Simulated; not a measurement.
The gradient vanishes at this geometry of O3Si.

```xyz
4

Si     0.0000     0.0001     0.0000
O      1.3663     0.7887    -0.0003
O      0.0000    -1.5775     0.0005
O     -1.3663     0.7887    -0.0003
```
Charge 0, spin multiplicity 1.

Q: Is this stationary point a minimum or a saddle point for PBE-D3(BJ)/def2-TZVP, restricted? Give the evidence from the Hessian.

A: Minimum. Harmonic wavenumbers (cm⁻¹): 127, 127, 325, 848, 1090, 1090. The finite-difference Hessian keeps the D3 coordination weights fixed. The multiplicity was held at 1; other spin states were not compared, and one may lie lower.
